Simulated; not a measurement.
Consider the germylene formation by 1,1-elimination: `O[CH](F)[GeH2][F]` → `[GeH2]` + `OC(F)F`.

Computed with an electronic-structure code on PBE0-D4/def2-TZVP structures; ΔE is electronic, products minus reactants. CCSD(T)/CBS adds triple-zeta CCSD(T) − MP2 to the extrapolated MP2 energy (def2 sets, frozen cores). For Ge outer-core shells are correlated without core-valence functions, which leaves a few kJ/mol of doubt a bond. Scalar relativity is left out up to krypton. One conformer a species, not always the lowest.

```json
{"species": "`O[CH](F)[GeH2][F]`", "MP2/CBS(def2) energy (Eh)": "-2391.28785"}
{"species": "`[GeH2]`", "MP2/CBS(def2) energy (Eh)": "-2077.22296"}
{"species": "`OC(F)F`", "MP2/CBS(def2) energy (Eh)": "-313.97787"}
```

(1) Work out ΔE.

Largest T1 diagnostic among the species: 0.012.

## Answers

(1) ΔE = (-2077.22296) + (-313.97787) − (-2391.28785) = 0.08702 Eh = +54.6 kcal/mol. CCSD(T)/CBS gives +49.7 kcal/mol.

In def2-TZVPP, CCSD(T) changes the Hartree–Fock value by +8.7 kcal/mol (the triples alone add +1.2 kcal/mol) and MP2 changes it by +13.6 kcal/mol. From PBE to PBE0 (25 % exact exchange), in def2-TZVPP and without D4, ΔE moves by +1.1 kcal/mol.

Wall-clock times of runs on species here (3 to 9 atoms): PBE0-D4/def2-TZVPP single point (3 runs), 0.55 to 2.2 s each on 2 to 4 threads; PBE0-D4/def2-TZVP vibrational analysis (2 runs), 3 to 39 s each on 2 threads. The processor was Arm Neoverse V2 (where recorded). Some hosts were shared, so the times are rough. The program was a development build.
